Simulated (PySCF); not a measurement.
One ligand Y is varied and pulled off as a radical: Ti(F)3–Y. Isolated molecules, 0 K electronic values unless said otherwise. One relaxed conformer stands for each flexible species; it need not be the lowest. Multiplicities are imposed; where one is given, others were not computed. Strings in code marks are SMILES.

The LUMO from two functionals at the same geometries (PBE-D3(BJ)/def2-SVP), both in PySCF: PBE-D3(BJ)/def2-TZVP and TPSSh-D3(BJ)/def2-TZVP. 

```
species                  PBE-D3(BJ)/def2-TZVP (eV)
-----------------------  -------------------------
Y = Cl ([Ti(F)3(Cl)])                        -4.30
Y = F ([Ti(F)4])                             -4.10
Y = NH2 ([Ti(F)3(NH2)])                      -3.53
Y = CH3 ([Ti(F)3(CH3)])                      -3.62
```

Task: What does TPSSh-D3(BJ)/def2-TZVP give for each?

Result: 
- Y = Cl ([Ti(F)3(Cl)]): -3.95
- Y = F ([Ti(F)4]): -3.72
- Y = NH2 ([Ti(F)3(NH2)]): -3.09
- Y = CH3 ([Ti(F)3(CH3)]): -3.11
Over these rows, drawn at random from the members with no instability flagged (it was tested for open shells, ions and some series alone), PBE minus TPSSh-D3(BJ): mean -0.42 eV, from -0.51 eV to -0.35 eV.
